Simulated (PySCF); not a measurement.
# Finite-field polarisability of Al (aluminium, neutral)

[Ne] 3s2 3p1, 2P determinant. Computed with PySCF 2.14 in aug-cc-pV(Q+d)Z (7s6p5d3f2g, 89 functions), with no relativity, point nucleus. Frozen: [Ne]. Energy changes in a uniform field (μhartree):

| axis | F (au) | HF | MP2 | CCSD | CCSD(T) |
| --- | --- | --- | --- | --- | --- |
| x | 0.002 | -104.034 | -102.939 | -100.165 | -100.293 |
| x | 0.004 | -416.611 | -412.254 | -401.117 | -401.633 |
| y | 0.0016 | -102.368 | -99.324 | -96.185 | -96.188 |
| y | 0.0032 | -411.156 | -398.871 | -386.194 | -386.204 |

By symmetry the remaining axis equals x.

Task: Derive α along x at CCSD(T) from the two fields.

Result: With ΔE = −αF²/2 − γF⁴/24, α = −(16 ΔE(F) − ΔE(2F))/(6F²) = 50.13 bohr³.

Task: And the mean polarisability at each level?

Result: The components xx, yy, zz at CCSD(T) are 50.13, 75.05, 50.13, the third axis being equal by symmetry to one of the two computed. Means: HF 61.29, MP2 60.13, CCSD 58.39, CCSD(T) 58.44 bohr³. Reference: 57.8 ± 1 bohr³ (recommended; Schwerdtfeger and Nagle, table of static dipole polarizabilities (2023 update)).
